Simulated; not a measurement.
`BN(C)C` + `CN[SiH3]` → `BN(C)[SiH3]` + `CNC` at 700 K and 1 bar (ligand exchange at a B–N bond).

Gas-phase electronic energies from the program, PBE0-D4/def2-TZVP geometries. CCSD(T)/CBS is the MP2 limit (def2-TZVPP, def2-QZVPP) plus CCSD(T) − MP2 in def2-TZVPP, frozen cores.

```
      species  CCSD(T)/CBS energy (Eh)  H − E (kJ/mol)  S (J/(mol·K))
     `BN(C)C`               -160.43703           343.5          394.2
   `CN[SiH3]`               -386.04948           271.2          396.1
`BN(C)[SiH3]`               -411.47782           317.6          440.1
        `CNC`               -135.00321           296.9          352.4
```

H − E and S are ideal-gas, rigid-rotor, harmonic terms from PBE0-D4/def2-TZVP, for one conformer and one mirror image of each species. 1 Eh = 2625.50 kJ/mol, R = 8.31446 J/(mol·K).

Problem. By hand: ΔE, ΔH, ΔS and ΔG.

Solution. ΔE = (-411.47782) + (-135.00321) − (-160.43703) − (-386.04948) = 0.00548 Eh = 14.4 kJ/mol. Δ(H − E) = 317.6 + 296.9 − 343.5 − 271.2 = -0.2, so ΔH = 14.2 kJ/mol. ΔS = 440.1 + 352.4 − 394.2 − 396.1 = 2.2 J/(mol·K). ΔG = 14.2 − 700 × (2.2)/1000 = 12.7 kJ/mol.

Problem. By hand: the equilibrium constant, and the temperature at which ΔG would vanish if ΔH and ΔS stayed fixed.

Solution. log₁₀ K = −ΔG/(RT ln 10) = -0.9. ΔG = 0 at ΔH/ΔS = 6455 K, far beyond where these terms or the molecules hold.

The number of gas molecules stays the same, so ΔS is small and ΔH decides. A doubt of 5 kJ/mol in ΔE shifts log₁₀ K by 0.4 here. Other conformers and mirror images would add mixing entropy, several J/(mol·K) or more a flexible species. These are equilibria of isolated gas molecules and say nothing of rates. Largest T1 diagnostic: 0.012 (customary marks: 0.02 for closed shells, 0.045 for open ones).

Wall times of runs on species here (10 to 12 atoms): PBE0-D4/def2-TZVPP single point (4 runs), 1.8 to 6 s each; PBE0-D4/def2-TZVP relaxation (4 runs), 12 to 52 s each; MP2/def2-QZVPP single point (4 runs), 12 to 55 s each; CCSD(T)/def2-TZVPP single point (4 runs), 26 s to 11 min each; PBE0-D4/def2-TZVP vibrational analysis (4 runs), 67 s to 5 min each. They ran on 2 threads (processor not recorded). The program was a development build.
